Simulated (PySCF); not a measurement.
Isomers of C6H14OSSi, mass 162.053 u with the commonest isotopes. The calculation used PBE0/pcSseg-1 in PySCF (dipole) on a GFN2-xTB geometry, gas phase. One conformer each, none proved a minimum here; rigid rotors.

Question: Order these by dipole moment, smallest first.
A. `[CH3:1][CH2:2][CH2:3][C@@H:4]1[CH2:5][S:6][C@H:7]1[O:8][SiH3:9]` with C1–C2–C3–C4 -178°, C2–C3–C4–C5 179°, S6–C7–O8–Si9 -58°, C3–C4–C5–S6 -136°, C4–C5–S6–C7 11°, C5–S6–C7–O8 -130°, C3–C4–C7–S6 136°
B. `[CH3:1][CH:2]([CH3:3])/[C:4]([SiH3:5])=[CH:6]/[S@:7]([CH3:8])=[O:9]` with C1–C2–C4–Si5 -63°, C4–C6–S7–C8 101°
C. `[CH3:1][CH2:2][O:3][C@@H:4]1[C@@H:5]([CH3:6])[Si@@H:7]1[S:8][CH3:9]` with C1–C2–O3–C4 178°, C2–O3–C4–C5 -79°, C5–Si7–S8–C9 -32°
D. `[CH2:1]=[CH:2][S:3][CH2:4][O:5][Si:6]([CH3:7])([CH3:8])[CH3:9]` with C1–C2–S3–C4 -8°, C2–S3–C4–O5 67°, S3–C4–O5–Si6 60°
E. `[CH2:1]=[CH:2][Si@@H:3]([SH:4])[O:5][C:6]([CH3:7])([CH3:8])[CH3:9]` with C1–C2–Si3–S4 -93°, C2–Si3–S4–H 138°, C2–Si3–O5–C6 77°
F. `[CH3:1][O:2][C@@H:3]1[C@@H:4]([CH3:5])[Si@H:6]1[CH2:7][S:8][CH3:9]` with C1–O2–C3–C4 158°, C4–Si6–C7–S8 165°, Si6–C7–S8–C9 -66°

Answer: D (0.66 D), F (1.41 D), A (1.54 D), C (2.57 D), E (3.33 D), B (4.25 D).

Question: Order these by rotational constant A, smallest first.
A. `[CH2:1]=[CH:2][S:3][CH2:4][O:5][Si:6]([CH3:7])([CH3:8])[CH3:9]` with C1–C2–S3–C4 -8°, C2–S3–C4–O5 67°, S3–C4–O5–Si6 60°
B. `[CH3:1][CH2:2][CH2:3][C@@H:4]1[CH2:5][S:6][C@H:7]1[O:8][SiH3:9]` with C1–C2–C3–C4 -178°, C2–C3–C4–C5 179°, S6–C7–O8–Si9 -58°, C3–C4–C5–S6 -136°, C4–C5–S6–C7 11°, C5–S6–C7–O8 -130°, C3–C4–C7–S6 136°
C. `[CH3:1][CH:2]([CH3:3])/[C:4]([SiH3:5])=[CH:6]/[S@:7]([CH3:8])=[O:9]` with C1–C2–C4–Si5 -63°, C4–C6–S7–C8 101°
D. `[CH2:1]=[CH:2][Si@@H:3]([SH:4])[O:5][C:6]([CH3:7])([CH3:8])[CH3:9]` with C1–C2–Si3–S4 -93°, C2–Si3–S4–H 138°, C2–Si3–O5–C6 77°
E. `[CH3:1][CH2:2][O:3][C@@H:4]1[C@@H:5]([CH3:6])[Si@@H:7]1[S:8][CH3:9]` with C1–C2–O3–C4 178°, C2–O3–C4–C5 -79°, C5–Si7–S8–C9 -32°

Answer: E (1305 MHz), B (1419 MHz), D (1494 MHz), A (1768 MHz), C (1951 MHz).

Question: Order these by radius of gyration √(Σ m r²/M), largest first.
A. `[CH3:1][CH2:2][CH2:3][C@@H:4]1[CH2:5][S:6][C@H:7]1[O:8][SiH3:9]` with C1–C2–C3–C4 -178°, C2–C3–C4–C5 179°, S6–C7–O8–Si9 -58°, C3–C4–C5–S6 -136°, C4–C5–S6–C7 11°, C5–S6–C7–O8 -130°, C3–C4–C7–S6 136°
B. `[CH3:1][O:2][C@@H:3]1[C@@H:4]([CH3:5])[Si@H:6]1[CH2:7][S:8][CH3:9]` with C1–O2–C3–C4 158°, C4–Si6–C7–S8 165°, Si6–C7–S8–C9 -66°
C. `[CH2:1]=[CH:2][Si@@H:3]([SH:4])[O:5][C:6]([CH3:7])([CH3:8])[CH3:9]` with C1–C2–Si3–S4 -93°, C2–Si3–S4–H 138°, C2–Si3–O5–C6 77°
D. `[CH3:1][CH2:2][O:3][C@@H:4]1[C@@H:5]([CH3:6])[Si@@H:7]1[S:8][CH3:9]` with C1–C2–O3–C4 178°, C2–O3–C4–C5 -79°, C5–Si7–S8–C9 -32°
E. `[CH2:1]=[CH:2][S:3][CH2:4][O:5][Si:6]([CH3:7])([CH3:8])[CH3:9]` with C1–C2–S3–C4 -8°, C2–S3–C4–O5 67°, S3–C4–O5–Si6 60°

Answer: A (2.507 Å), B (2.475 Å), D (2.415 Å), C (2.327 Å), E (2.284 Å).

```csv
SMILES,point group,Ia (u·Å²),Ib (u·Å²),Ic (u·Å²),κ,μa (D),μb (D),μc (D)
C=C[Si@@H](S)OC(C)(C)C,C1,338.20,623.07,794.30,-0.59,3.03,1.35,0.30
CCO[C@@H]1[C@@H](C)[Si@@H]1SC,C1,387.20,612.39,890.52,-0.30,2.24,0.71,1.04
CO[C@@H]1[C@@H](C)[Si@H]1CSC,C1,338.46,704.59,941.93,-0.62,0.03,0.41,1.35
CCC[C@@H]1CS[C@H]1O[SiH3],C1,356.03,687.63,993.12,-0.50,1.48,0.42,0.05
C=CSCO[Si](C)(C)C,C1,285.87,671.51,733.84,-0.88,0.65,0.00,0.10
CC(C)/C([SiH3])=C/[S@](C)=O,C1,259.10,684.06,759.81,-0.89,0.47,4.22,0.16
```

Run times: 6 timed runs behind this (PBE0/pcSseg-1 NMR shielding; inputs of 23 atoms) took 34 s to 3.2 min of wall time each (median 99 s), on one thread of various AMD EPYC, Arm Neoverse and Intel Xeon processors. The hosts were shared, so the times are rough.
